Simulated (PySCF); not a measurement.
Stationary points of Ag₃N

Computed with PySCF, PBE0, basis N def2-SVP, Ag def2-SVP with ECP28 (scalar-relativistic core potentials, no spin–orbit coupling, density fitting).

Relaxations began from a few typed shapes. The search is not exhaustive: other isomers or separated fragments can lie lower, and high-lying points may rest on an excited occupation.

(1) Which is the lowest minimum found?
A. singlet D3h: N–Ag 1.993 Å (×3); Ag–N–Ag 120.0° (×3)
B. singlet C3v: Ag–Ag 2.999 Å (×3), N–Ag 2.056 Å (×3); Ag–Ag–Ag 60.0° (×3), Ag–Ag–N 43.2° (×6), Ag–N–Ag 93.7° (×3)
C. singlet C2v: Ag–Ag 2.780 Å (×2), N–Ag 2.034 Å (×2), N–Ag 2.071 Å; Ag–Ag–Ag 93.6°, Ag–Ag–N 46.8° (×2), Ag–Ag–N 47.9° (×2), Ag–N–Ag 85.3° (×2), Ag–N–Ag 170.5°

## Answers

(1) B. The others lie at 61.5 (singlet C2v, a saddle point), 62.4 (singlet D3h, a saddle point) kJ/mol above it.

Cost: 3 timed runs behind this (inputs of 4 atoms) took 19 to 44 s of wall time each, on 4 threads (processor not recorded).
